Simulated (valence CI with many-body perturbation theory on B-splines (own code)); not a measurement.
**Ts66+: E2, M1 decay**

Calculated by valence CI with perturbative core correlation (CI+MBPT): five valence electrons over a frozen Dirac-Fock core [Kr] 4d10, radial functions for each j: 7 s, 7 p, 7 d, 7 f, 4 g, 2 h, with the one-electron correlation potential Σ1 (screened to all orders), the two-electron term Σ2, the three-electron term Σ3, Breit, model QED; selected single and double excitations, second order for the rest (own B-spline code, finite nucleus).

The last digits are not significant, and no measured levels were compared; by estimate large intervals hold to a few tenths of a per cent, small ones and those within an open d or f shell to about a per cent. Among the levels kept, up to 430 cm⁻¹ of a level comes from second order outside the variational space, and about a tenth of that is noise between levels of different J, which matters for small intervals. Only levels of the ground parity were solved; by the run's estimate the other parity begins above the list, which can be wrong where configurations are misplaced. The start configuration was taken from a lighter ion of the sequence.

Lines 51 to 100 of 120 in falling wavelength, among levels below 1030100 cm⁻¹, chosen from the decays that carry over 1 % of a level's rate. Wavelengths and rates use the calculated energies. Electric multipoles are in the length gauge, E1 and E2 with the static RPA response of the core. S is in atomic units (e²a₀⁴ for E2 and M2, e²a₀⁶ for E3), for M1 in squared Bohr magnetons. Weak lines are less certain than strong ones. Lines between different terms over intervals too small for the method are left out, as are lines whose strength nearly cancels.

Levels are named by their leading jj configuration (3d3/2^4 stands for four electrons in 3d with j = 3/2), which in mixed levels can hold well under half, so a name can repeat and another be missing. Letters in brackets count levels of one name in rising energy.

```csv
λ vac (Å),Upper,Lower,Type,A (s⁻¹),S (a.u.)
258.4,(4f5/2^3 4f7/2^2) J=9/2 [b],(4f5/2^4 4f7/2) J=7/2 [b],M1,2.59e+05,1.65e+00
255.5,(4f5/2^3 4f7/2^2) J=13/2 [a],(4f5/2^4 4f7/2) J=11/2 [a],M1,6.08e+05,5.27e+00
255.2,(4f5/2^3 4f7/2^2) J=5/2 [c],(4f5/2^4 4f7/2) J=5/2 [b],M1,1.71e+05,6.31e-01
252.1,(4f5/2^3 4f7/2^2) J=11/2 [a],(4f5/2^4 4f7/2) J=9/2 [a],M1,1.14e+06,8.15e+00
252.0,(4f5/2^4 4f7/2) J=7/2 [a],(4f5/2^5) J=5/2,M1,2.16e+06,1.02e+01
251.6,(4f5/2^3 4f7/2^2) J=11/2 [d],(4f5/2^4 4f7/2) J=11/2 [b],M1,1.69e+05,1.20e+00
250.7,(4f5/2^3 4f7/2^2) J=9/2 [d],(4f5/2^4 4f7/2) J=9/2 [b],M1,1.03e+05,6.03e-01
249.6,(4f5/2^3 4f7/2^2) J=11/2 [c],(4f5/2^4 4f7/2) J=9/2 [b],M1,4.55e+05,3.15e+00
248.3,(4f5/2^3 4f7/2^2) J=9/2 [c],(4f5/2^4 4f7/2) J=7/2 [b],M1,6.38e+05,3.62e+00
247.2,(4f5/2^3 4f7/2^2) J=15/2 [a],(4f5/2^4 4f7/2) J=15/2,M1,1.68e+06,1.51e+01
242.8,(4f5/2^4 4f7/2) J=5/2 [a],(4f5/2^5) J=5/2,M1,1.84e+06,5.86e+00
241.8,(4f5/2^3 4f7/2^2) J=3/2 [a],(4f5/2^4 4f7/2) J=1/2,M1,1.49e+06,3.13e+00
241.1,(4f5/2^3 4f7/2^2) J=1/2,(4f5/2^4 4f7/2) J=1/2,M1,4.14e+05,4.30e-01
237.4,(4f5/2^4 4f7/2) J=3/2 [a],(4f5/2^5) J=5/2,M1,1.12e+06,2.22e+00
237.1,(4f5/2^3 4f7/2^2) J=15/2 [b],(4f5/2^4 4f7/2) J=13/2,M1,8.59e+05,6.80e+00
237.1,(4f5/2^3 4f7/2^2) J=17/2 [a],(4f5/2^4 4f7/2) J=15/2,M1,1.29e+06,1.15e+01
237.0,(4f5/2^3 4f7/2^2) J=5/2 [a],(4f5/2^4 4f7/2) J=3/2 [a],M1,1.17e+06,3.46e+00
236.8,(4f5/2^3 4f7/2^2) J=7/2 [c],(4f5/2^4 4f7/2) J=9/2 [b],M1,4.73e+05,1.86e+00
236.5,(4f5/2^3 4f7/2^2) J=13/2 [a],(4f5/2^4 4f7/2) J=15/2,M1,2.52e+04,1.73e-01
234.4,(4f5/2^3 4f7/2^2) J=9/2 [d],(4f5/2^4 4f7/2) J=7/2 [b],M1,2.60e+05,1.24e+00
233.1,(4f5/2^3 4f7/2^2) J=9/2 [a],(4f5/2^4 4f7/2) J=7/2 [a],M1,3.47e+06,1.63e+01
231.8,(4f5/2^3 4f7/2^2) J=5/2 [a],(4f5/2^4 4f7/2) J=5/2 [a],M1,1.43e+06,3.95e+00
231.2,(4f5/2^3 4f7/2^2) J=13/2 [b],(4f5/2^4 4f7/2) J=13/2,M1,2.36e+05,1.51e+00
231.1,(4f5/2^3 4f7/2^2) J=11/2 [d],(4f5/2^4 4f7/2) J=9/2 [b],M1,7.56e+04,4.15e-01
230.9,(4f5/2^3 4f7/2^2) J=11/2 [b],(4f5/2^4 4f7/2) J=13/2,M1,9.94e+04,5.45e-01
230.8,(4f5/2^3 4f7/2^2) J=7/2 [b],(4f5/2^4 4f7/2) J=9/2 [a],M1,1.07e+06,3.92e+00
229.8,(4f5/2^3 4f7/2^2) J=9/2 [b],(4f5/2^4 4f7/2) J=9/2 [a],M1,7.35e+05,3.31e+00
228.6,(4f5/2^3 4f7/2^2) J=5/2 [c],(4f5/2^4 4f7/2) J=7/2 [b],M1,2.21e+05,5.86e-01
228.6,(4f5/2^3 4f7/2^2) J=3/2 [a],(4f5/2^4 4f7/2) J=3/2 [a],M1,8.70e+05,1.54e+00
228.4,(4f5/2^3 4f7/2^2) J=9/2 [c],(4f5/2^4 4f7/2) J=11/2 [a],M1,3.16e+05,1.40e+00
228.4,(4f5/2^3 4f7/2^2) J=7/2 [a],(4f5/2^4 4f7/2) J=5/2 [a],M1,2.06e+06,7.27e+00
227.9,(4f5/2^3 4f7/2^2) J=1/2,(4f5/2^4 4f7/2) J=3/2 [a],M1,2.34e+06,2.06e+00
227.4,(4f5/2^3 4f7/2^2) J=13/2 [b],(4f5/2^4 4f7/2) J=11/2 [a],M1,3.32e+04,2.03e-01
227.1,(4f5/2^3 4f7/2^2) J=11/2 [b],(4f5/2^4 4f7/2) J=11/2 [a],M1,5.18e+05,2.70e+00
224.6,(4f5/2^4 4f7/2) J=1/2,(4f5/2^5) J=5/2,E2,3.25e+02,3.32e-04
224.0,(4f5/2^3 4f7/2^2) J=5/2 [a],(4f5/2^4 4f7/2) J=7/2 [a],M1,1.28e+06,3.20e+00
223.8,(4f5/2^3 4f7/2^2) J=3/2 [a],(4f5/2^4 4f7/2) J=5/2 [a],M1,2.32e+05,3.85e-01
222.2,(4f5/2^3 4f7/2^2) J=7/2 [c],(4f5/2^4 4f7/2) J=7/2 [b],M1,4.54e+05,1.48e+00
222.0,(4f5/2^3 4f7/2^2) J=13/2 [c],(4f5/2^4 4f7/2) J=11/2 [a],M1,4.94e+05,2.81e+00
221.8,(4f5/2^3 4f7/2^2) J=9/2 [c],(4f5/2^4 4f7/2) J=9/2 [a],M1,1.81e+04,7.34e-02
220.8,(4f5/2^3 4f7/2^2) J=7/2 [a],(4f5/2^4 4f7/2) J=7/2 [a],M1,7.98e+05,2.55e+00
220.6,(4f5/2^3 4f7/2^2) J=11/2 [b],(4f5/2^4 4f7/2) J=9/2 [a],M1,6.57e+04,3.14e-01
217.2,(4f5/2^3 4f7/2^2) J=5/2 [b],(4f5/2^4 4f7/2) J=3/2 [a],M1,5.46e+05,1.25e+00
217.0,(4f5/2^3 4f7/2^2) J=19/2,(4f5/2^4 4f7/2) J=15/2,E2,8.62e+01,7.40e-04
216.6,(4f5/2^3 4f7/2^2) J=9/2 [d],(4f5/2^4 4f7/2) J=11/2 [a],M1,6.14e+05,2.31e+00
215.8,(4f5/2^3 4f7/2^2) J=11/2 [c],(4f5/2^4 4f7/2) J=11/2 [a],M1,1.02e+05,4.58e-01
215.6,(4f5/2^4 4f7/2) J=9/2 [a],(4f5/2^5) J=5/2,E2,2.02e+02,8.40e-04
215.3,(4f5/2^3 4f7/2^2) J=3/2 [b],(4f5/2^4 4f7/2) J=1/2,M1,1.92e+05,2.84e-01
213.6,(4f5/2^3 4f7/2^2) J=17/2 [b],(4f5/2^4 4f7/2) J=15/2,M1,2.02e+03,1.31e-02
212.9,(4f5/2^3 4f7/2^2) J=5/2 [b],(4f5/2^4 4f7/2) J=5/2 [a],M1,1.59e+06,3.41e+00
```

The calculation behind this needed 6.6 min (wall time) on one thread of Arm Neoverse V2. The host was shared with other jobs, which can slow a run.
